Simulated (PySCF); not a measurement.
The PySCF input:
```python
from pyscf import gto, scf, dft
from pyscf.prop import polarizability

mol = gto.M(
    atom='''
Ge    0.072005    0.014667    0.256349
N    -1.301383   -1.156331    0.099017
O    -0.343343    1.612353   -0.289440
O     1.352319   -0.468432   -0.823341
H     0.538040    0.044066    1.680947
H    -2.079939   -0.997966    0.721439
H    -1.671108   -1.247527   -0.838712
H     0.352350    2.065395   -0.760787
H     1.594359   -1.390356   -0.796921
''',
    basis='6-31g',
    charge=0,
    spin=0,
    verbose=4,
)

mf = dft.RKS(mol)
mf.xc = 'pbe'
mf.kernel()
alpha = mf.Polarizability().polarizability()[2, 2]
print('alpha_zz =', alpha)
```

### Question
Estimate the nuclear repulsion energy that PBE/6-31G, polarisability run with PySCF returns for this input.

### Answer
326.0802 Eh

### Question
Give the HOMO-LUMO gap at the level PBE/6-31G, polarisability.

### Answer
5.91 eV

### Question
What number of basis functions does PBE/6-31G, polarisability give?

### Answer
64

### Question
Predict the HOMO energy from PBE/6-31G, polarisability.

### Answer
-5.95 eV

### Question
What Mulliken (on the basis functions themselves) charges in atom order does PBE/6-31G, polarisability give?

### Answer
Ge1 0.90, N2 -0.85, O3 -0.70, O4 -0.72, H5 -0.06, H6 0.32, H7 0.32, H8 0.39, H9 0.39

### Question
What polarisability along z does PBE/6-31G, polarisability give?

### Answer
33.1 bohr³
